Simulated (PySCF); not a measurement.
**C2H10ClGeNSi**

The system: C2H10ClGeNSi, a small molecule; neutral, singlet. The structure, one conformer, was relaxed in the gas phase by PBE0-D3(BJ)/def2-SVP. No frequency run checks that it is a minimum.

SMILES: C[CH2][Ge]([NH2])([SiH3])[Cl]

```csv
atom,x (Å),y (Å),z (Å)
Ge1,-0.470,0.286,0.163
Si2,-2.654,-0.658,0.178
Cl3,-0.280,1.225,2.157
N4,-0.350,1.541,-1.157
C5,1.068,-0.905,0.031
C6,2.399,-0.169,0.115
H7,-2.898,-1.452,-1.065
H8,-2.795,-1.547,1.368
H9,-3.657,0.446,0.257
H10,0.537,2.037,-1.192
H11,-1.102,2.224,-1.171
H12,0.972,-1.640,0.847
H13,0.971,-1.460,-0.916
H14,2.471,0.413,1.047
H15,3.247,-0.871,0.091
H16,2.533,0.527,-0.728
```

Shieldings: GIAO PBE0/pcSseg-1. Shifts are against computed references at the same level: C TMS (σ 184.4 ppm), H TMS (σ 31.27 ppm), Si TMS (σ 352.0 ppm). Core levels by delta-SCF with SCAN, pcX-2 on the ionised atom and pcseg-1 elsewhere, spin-free X2C (2p3/2 is the spin-free 2p value less a third of a first-order spin-orbit splitting); from the vacuum level, for chosen atoms.

Problem. Give the NMR and core-level values of the distinct atoms.

Solution. 
```csv
atoms,bonded to,σ (ppm),δ (ppm),core level (eV)
Ge1,1 C + 1 Cl + 1 N + 1 Si,1236.6,-,-
Si2,1 Ge + 3 H,450.8,-98.8,2p3/2 106.69
Cl3,1 Ge,904.8,-,2p3/2 204.61
N4,1 Ge + 2 H,227.7,-,1s 404.54
C5,1 C + 1 Ge + 2 H,167.3,17.1,1s 290.40
C6,1 C + 3 H,177.0,7.4,1s 290.79
H7 H8 H9,1 Si,27.58,3.68,-
H10,1 N,30.19,1.08,-
H11,1 N,30.48,0.78,-
H12,1 C,30.31,0.96,-
H13,1 C,30.23,1.03,-
H14 H15 H16,1 C,30.02,1.24,-
```

Values are those of this one static structure, with the three H of a rotating XH3 group averaged; atoms that internal rotation interchanges would show their mean in an NMR spectrum.

Problem. Which of C5, C6 holds its core electrons tightest, and by how much against the loosest?

Solution. C6 (bonded to 1 C + 3 H), by 0.38 eV over C5 (bonded to 1 C + 1 Ge + 2 H).

Problem. By CAM-B3LYP/def2-SVPD (TDDFT singlets, Tamm-Dancoff triplets, ionisation by delta-SCF), where does absorption start, and what does vertical ionisation take?

Solution. The lowest singlet lies at 6.61 eV (f 0.026), the strongest of the first 6 at 7.35 eV (f 0.161), the lowest triplet at 6.05 eV; vertical ionisation takes 9.80 eV.

Shieldings and excitations lack spin-orbit coupling, which matters at and next to atoms heavier than Zn.

Cost: 3 timed runs behind this (inputs of 16 atoms) needed 32 s to 6.1 min of wall time each, on one thread of Arm Neoverse V1. Of these: PBE0/pcSseg-1 NMR shielding, 32 s; TDDFT CAM-B3LYP/def2-SVPD, 6.1 min. This isn't a like-for-like benchmark. The hosts were shared with other jobs.
